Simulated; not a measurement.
Results of a calculation; reference values are marked as such.
Problem. Successive ionisation energies (eV) of one element, from differences of total energies of ions in their ground configurations, starting at charge 22: 550.49, 579.42, 734.44, 766.29, 797.95, 837.92, 870.85, 903.57, 1060.8, 1099.8, 1293.0, 1355.9, 1419.7, 1484.6, 1550.4, 1617.1, 1684.8, 1770.4, 1841.1, 1912.6, 1985.1, 2058.5. Level of theory: scalar-relativistic Kohn-Sham, exchange-only LDA, spin-polarised, spherical densities, point nucleus; open shells are filled with parallel spins first (spin-orbit coupling, left out, can overturn this in heavy ions) (a radial shooting solver on a logarithmic mesh with Libxc functionals). Which element is it?

Solution. Uranium (Z = 92). The first species listed is U22+ in [Xe] 4f14 5d2, the last U43+ in [Kr] 4d10 4f3.

Timing: 23 timed runs behind this took 0.33 to 0.48 s of wall time each (median 0.36 s), on one thread (processor not recorded).
